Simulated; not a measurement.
A geometry optimisation was started from the structure below. C2H7AlO (intended: SMILES CC[O][AlH2]), H8 moved onto Al4.

```xyz
11

C     -1.8416     0.8623     0.0712
C     -0.7089    -0.1078     0.3709
O      0.3670     0.1590    -0.4936
Al     1.7612    -1.0144    -0.1445
H     -2.1781     0.7408    -0.9804
H     -2.6980     0.6608     0.7488
H     -1.4983     1.9073     0.2257
H      2.4965    -0.1914    -1.2612
H     -0.4064     0.0312     1.4343
H      2.8728    -0.6324     0.9362
H      1.8337    -2.4154    -0.9073
```
Charge 0, spin multiplicity 1.

Method: PBE0-D3(BJ)/def2-TZVP, restricted.

After 18 energy evaluations the energy has fallen by 86.8 kcal/mol and it keeps the bonding that the shown geometry already has, which is not the intended one. The end point (Cs): minimum.

Final geometry:
Bonds (Å): C1–C2 1.474, C1–H5 1.088, C1–H6 1.095, C1–H7 1.095, C2–O3 1.219, C2–H9 1.102, O3–Al4 1.983, Al4–H8 1.596, Al4–H10 1.612, Al4–H11 1.596; angles (°): C2–C1–H5 111.7, C2–C1–H6 108.8, C2–C1–H7 108.8, H5–C1–H6 110.7, H5–C1–H7 110.7, H6–C1–H7 106.1, C1–C2–O3 122.8, C1–C2–H9 118.7, O3–C2–H9 118.4, C2–O3–Al4 123.7, O3–Al4–H8 100.4, O3–Al4–H10 95.7, O3–Al4–H11 100.4, H8–Al4–H10 117.1, H8–Al4–H11 118.9, H10–Al4–H11 117.1.

Another start of this set ends 29.9 kcal/mol lower at this level (the intended structure, SMILES CC[O][AlH2]; C1). Bonds are judged by distance (1.2 times the sum of covalent radii, 1.32 for bridging hydrogen, 1.5 where pieces are held stiffly; atoms across a flat four-ring of two O, N, S or halogen bridges, and doubly bridged s-block atoms, are not joined).
